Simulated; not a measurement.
Input:

Input:
```yaml
crystal:
  periodic: [false, false, false]
  atoms:
    - {symbol: C, position_ang: [-2.56347192, -0.75486361, -0.35210820]}
    - {symbol: C, position_ang: [-1.64960563, 0.34729727, -0.74950952]}
    - {symbol: C, position_ang: [-0.38021253, 0.60388339, -0.01576454]}
    - {symbol: C, position_ang: [0.72185528, -0.41519583, -0.34772363]}
    - {symbol: C, position_ang: [2.01706677, -0.19491245, 0.38462161]}
    - {symbol: O, position_ang: [2.21817350, 0.67914153, 1.18692741]}
    - {symbol: H, position_ang: [-2.65184070, -0.82622487, 0.73686256]}
    - {symbol: H, position_ang: [-2.20839018, -1.73923408, -0.69669777]}
    - {symbol: H, position_ang: [-3.56394599, -0.62384801, -0.76791236]}
    - {symbol: H, position_ang: [-1.81098845, 0.84246772, -1.69953777]}
    - {symbol: H, position_ang: [-0.55232566, 0.57115415, 1.06509460]}
    - {symbol: H, position_ang: [-0.00091591, 1.60363482, -0.23536377]}
    - {symbol: H, position_ang: [0.39774847, -1.43957449, -0.12614673]}
    - {symbol: H, position_ang: [0.95040437, -0.41837665, -1.42074396]}
    - {symbol: H, position_ang: [2.82107419, -0.92038363, 0.13193175]}
basis:
  gaussian:
    orbitals: def2-TZVPD
hamiltonian:
  xc: {name: r2SCANh}
magnetization: {spin_polarized: true, initial_magnetization: 1}
output: {forces: true}
```

Question: What final total energy does it print?

Answer: -271.03911 Eh (r2SCANh/def2-TZVPD). The basis has 306 functions.
